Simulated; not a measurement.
The numbers below are computed, except where a source is named.
Orbital eigenvalues (eV) of neutral actinium, [Rn] 6d1 7s2, of relativity; Dirac values are averaged over j with weights 2j + 1. Spin-unpolarised spherical Kohn-Sham, LDA (Slater exchange, Perdew-Wang correlation), point nucleus unless stated (finite: rms radius 5.6697 fm), a radial shooting solver on a logarithmic mesh with Libxc functionals. A level marked "c x" has the speed of light scaled by that factor and shares open shells by 2j + 1; other Dirac levels either fill j = l - 1/2 first or share by 2j + 1.

shell  non-rel.
3d      -3252.9
4s      -983.91
4p      -864.28
4d      -641.38
4f      -334.10
5s      -209.88
5p      -165.03
5d      -87.689
6s      -32.567
6p      -20.256
6d      -3.7490
7s      -3.4454

Give the values at the level "Dirac, c x 100".

Answer. 
shell  Dirac, c x 100  change of magnitude (%)
3d            -3252.9                    0.00
4s            -983.93                    0.00
4p            -864.29                    0.00
4d            -641.38                    0.00
4f            -334.10                    0.00
5s            -209.88                    0.00
5p            -165.03                    0.00
5d            -87.689                    0.00
6s            -32.568                    0.00
6p            -20.256                    0.00
6d            -3.7488                    0.00
7s            -3.4454                    0.00

Of two timed runs behind this, the shorter took 0.14 s of wall time and the longer 0.2 s, on one thread (processor not recorded).
